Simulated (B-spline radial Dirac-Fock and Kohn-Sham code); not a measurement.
**Electron momentum distribution of Np¹³⁺: Compton profiles**

System: the Np¹³⁺ ion, configuration [Xe] 4f14 5d10 6s2.

The run's input, task.json:

```json
{"items": [{
  "Z": 93,
  "q": 13,
  "cfg": [[1, 0, 2], [2, 0, 2], [2, 1, 6], [3, 0, 2], [3, 1, 6], [3, 2, 10], [4, 0, 2], [4, 1, 6], [4, 2, 10], [4, 3, 14], [5, 0, 2], [5, 1, 6], [5, 2, 10], [6, 0, 2]],
  "A": 237,
  "rrms": 5.7436,
  "do": ["scatter"],
  "s": [0.0, 0.08, 0.09, 0.12, 0.15, 0.18, 0.23, 0.28, 0.36, 0.44, 0.55, 0.69, 0.86, 1.07, 1.33, 1.66, 2.07, 2.58, 3.22, 4.02, 5.01, 6.24, 7.78],
  "pz": [0, 0.1, 0.2, 0.3, 0.4, 0.5, 0.6, 0.8, 1.0, 1.2, 1.4, 1.6, 1.8, 2.0, 2.5, 3.0, 4.0, 5.0, 7.0, 10.0, 15.0, 20.0, 30.0, 40.0, 60.0, 100.0],
  "hv_scatter": [1000, 5000, 8047.8, 10000, 17479.3, 20000, 100000, 500000]
}]}
```

Launch: `python xray_run.py task.json out`

The computed values come from a radial B-spline solver: the impulse approximation on Dirac-Fock orbitals of the configuration average with a finite nucleus. pz is in atomic units of momentum; subshell profiles are per electron, for a selection of subshells; open shells are spread over both j values by their weights.

```csv
pz,J total,J 3p1/2,J 4d3/2,J 5d3/2,J 6s1/2
0,6.249,0.0334,0.0578,0.133,0.419
0.2,6.209,0.0334,0.0578,0.133,0.402
0.3,6.162,0.0334,0.0578,0.133,0.382
0.4,6.099,0.0334,0.0578,0.133,0.356
0.5,6.023,0.0334,0.0578,0.133,0.325
0.6,5.938,0.0334,0.0578,0.133,0.291
0.8,5.753,0.0334,0.0578,0.133,0.221
1,5.565,0.0334,0.0578,0.133,0.158
1.2,5.390,0.0334,0.0578,0.132,0.110
1.4,5.228,0.0334,0.0578,0.131,0.0785
1.6,5.076,0.0334,0.0577,0.129,0.0622
1.8,4.923,0.0334,0.0577,0.125,0.0559
2,4.761,0.0334,0.0577,0.121,0.0548
2.5,4.291,0.0334,0.0575,0.105,0.0515
3,3.769,0.0333,0.0570,0.0823,0.0371
4,2.898,0.0330,0.0547,0.0390,0.0114
5,2.395,0.0324,0.0500,0.0148,0.00757
7,1.796,0.0301,0.0345,0.00610,0.00442
10,1.103,0.0241,0.0127,0.00418,0.000939
15,0.5449,0.0120,0.00253,0.000633,0.000511
20,0.3131,0.00441,0.00225,0.000423,0.000110
30,0.1269,0.00124,0.00102,0.000220,6.96e-05
40,0.06114,0.00116,0.000294,6.48e-05,2.06e-05
60,0.02012,0.000529,2.62e-05,5.79e-06,2.68e-06
100,0.004795,7.41e-05,< 1e-6,< 1e-6,1.74e-06
```

J(0) = 6.249. The 6s1/2 subshell gives the largest part, 13 %.

Mean momentum ⟨p⟩ by subshell (a.u.): 1s1/2 114, 2s1/2 40.4, 2p1/2 52.3, 2p3/2 41.9, 3s1/2 20.0, 3p1/2 23.8, 3p3/2 20.6, 3d3/2 24.8, 3d5/2 23.8, 4s1/2 10.7, 4p1/2 12.0, 4p3/2 10.8, 4d3/2 12.1, 4d5/2 11.7, 4f5/2 12.8, 4f7/2 12.6, 5s1/2 5.41, 5p1/2 5.82, 5p3/2 5.27, 5d3/2 5.48, 5d5/2 5.32, 6s1/2 2.97.
